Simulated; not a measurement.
Consider the redistribution: `C[S][Zn][OH]` + `CO[SiH](C)Cl` → `C[S][Zn][Cl]` + `CO[SiH](C)O`.

Gas-phase electronic energies from the program, PBE0-D4/def2-TZVP geometries. CCSD(T)/CBS adds triple-zeta CCSD(T) − MP2 to the extrapolated MP2 energy (def2 sets, frozen cores). DFT in def2-TZVPP. B3LYP here is the variant with VWN-RPA as its local correlation; programs differ in this. Scalar relativity is left out up to krypton. One conformer a species, not always the lowest.

```json
{"level": "r2SCAN-D4", "ΔE (kJ/mol)": "-91.5"}
{"level": "B3LYP-D4", "ΔE (kJ/mol)": "-92.4"}
{"level": "r2SCAN", "ΔE (kJ/mol)": "-92.0"}
{"level": "MP2/def2-TZVPP", "ΔE (kJ/mol)": "-87.2"}
{"level": "CCSD(T)/def2-TZVPP", "ΔE (kJ/mol)": "-92.8"}
{"level": "HF/def2-QZVPP", "ΔE (kJ/mol)": "-122.0"}
{"level": "HF/CBS(def2)", "ΔE (kJ/mol)": "-122.0"}
{"level": "MP2/CBS(def2)", "ΔE (kJ/mol)": "-88.1"}
```

(1) What does CCSD(T)/CBS give? (Estimate.)

Largest T1 diagnostic among the species: 0.015.

Results:

(1) The calculation gave: -93.7 kJ/mol. The listed levels differ from it by 2.2, 1.3, 1.7, 6.5, 0.9, -28.3, -28.3, 5.6 kJ/mol.

The D4 term adds +3.4 kJ/mol with B3LYP and +1.8 kJ/mol with PBE0; it sums over pairs of atoms, weighted by their polarisabilities, and B3LYP, whose exchange is more repulsive, gets the larger term. In def2-TZVPP, CCSD(T) changes the Hartree–Fock value by +29.6 kJ/mol (the triples alone add +4.2 kJ/mol) and MP2 changes it by +35.2 kJ/mol.

CCSD(T)/CBS has its own doubt, a few kJ/mol, so smaller differences from it don't rank the levels.

Wall times of runs on species here (7 to 13 atoms): PBE0-D4/def2-TZVPP single point (4 runs), 1.4 to 13 s each on 2 to 4 threads, plus one NVIDIA H100 GPU for one of the runs; PBE0-D4/def2-TZVP vibrational analysis (2 runs), 54 to 77 s each on 4 threads. They ran on various AMD EPYC and Intel Xeon processors (where recorded). Some hosts and some GPUs were shared, and the program was a development build.
